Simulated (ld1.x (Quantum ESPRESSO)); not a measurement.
# Pseudopotential generation for titanium (Ti): RRKJ, LDA (PZ), scalar-relativistic.

The input file (ld1.x (Quantum ESPRESSO) 7.5):

```
&input
   title='Ti', zed=22., rel=1, dft='PZ', iswitch=3,
   config='[Ar] 3d2 4s1.75 4p0.25',
   nld=3, rlderiv=3.30, eminld=-2.0, emaxld=5.0, deld=0.02
 /
 &inputp
   pseudotype=2, tm=.false., lloc=2,
   nlcc=.false.,
   file_pseudopw='Ti.UPF', file_wfcaegen='ae.wfc', file_wfcncgen='nc.wfc', file_beta='beta', file_chi='chi'
 /
3
4S  1  0   1.75   0.00  3.05  3.05  0.0
4P  2  1   0.25   0.00  2.80  2.80  0.0
3D  3  2   2.00   0.00  1.95  1.95  0.0
 &test
   configts(1)='3d2 4s1.75 4p0.25'
 /
```

Command:

```bash
ld1.x < Ti.in > Ti.out
```

The program printed (shortened: banner, matrices, multipoles, cross overlaps and the repeated all-electron block are left out):

```
[... start of the log left out ...]
     final scf error:  1.9E-15 reached in  33 iterations

     Etot =   -1703.386716 Ry,    -851.693358 Ha,  -23175.756927 eV

     Ekin =    1716.763341 Ry,     858.381670 Ha,   23357.755181 eV
     Encl =   -4052.958713 Ry,   -2026.479357 Ha,  -55143.312493 eV
     Eh   =     712.854624 Ry,     356.427312 Ha,    9698.881255 eV
     Exc  =     -80.045967 Ry,     -40.022984 Ha,   -1089.080869 eV

     normalization and overlap integrals

     s(1S/1S) =  1.000000  <r> =   0.0697  <r2> =    0.0065  r(max) =   0.0455
     s(2S/2S) =  1.000000  <r> =   0.3259  <r2> =    0.1256  r(max) =   0.2682
     s(2P/2P) =  1.000000  <r> =   0.2904  <r2> =    0.1040  r(max) =   0.2196
     s(3S/3S) =  1.000000  <r> =   1.0090  <r2> =    1.1762  r(max) =   0.8685
     s(3P/3P) =  1.000000  <r> =   1.0877  <r2> =    1.3971  r(max) =   0.9016
     s(3D/3D) =  1.000000  <r> =   1.6005  <r2> =    3.4753  r(max) =   0.9719
     s(4S/4S) =  1.000000  <r> =   3.4643  <r2> =   13.8516  r(max) =   2.8834
     s(4P/4P) =  1.000000  <r> =   4.7492  <r2> =   26.5270  r(max) =   3.7960

     ------------------------ End of All-electron run ------------------------

     --------------------- Generating NC pseudopotential ---------------------

      Generating local pot.: lloc=2, matching radius rcloc =   1.9500

      Wfc   4S  rcut= 3.031  Estimated cut-off energy=       13.51 Ry
     l=   0 Node at 0.73819855
      This function has    1 nodes for 0 < r <    3.031

 %%%%%%%%%%%%%%%%%%%%%%%%%%%%%%%%%%%%%%%%%%%%%%%%%%%%%%%%%%%%%%%%%%%%%%%%%%%%%%
     Error in routine compute_phi (1):
     phi has nodes before r_c
 %%%%%%%%%%%%%%%%%%%%%%%%%%%%%%%%%%%%%%%%%%%%%%%%%%%%%%%%%%%%%%%%%%%%%%%%%%%%%%

     stopping ...
```

The run stopped because the RRKJ expansion in Bessel functions gave a pseudo-wave with a node inside its radius.

The run took about 0.69 s on one core of a shared server CPU.
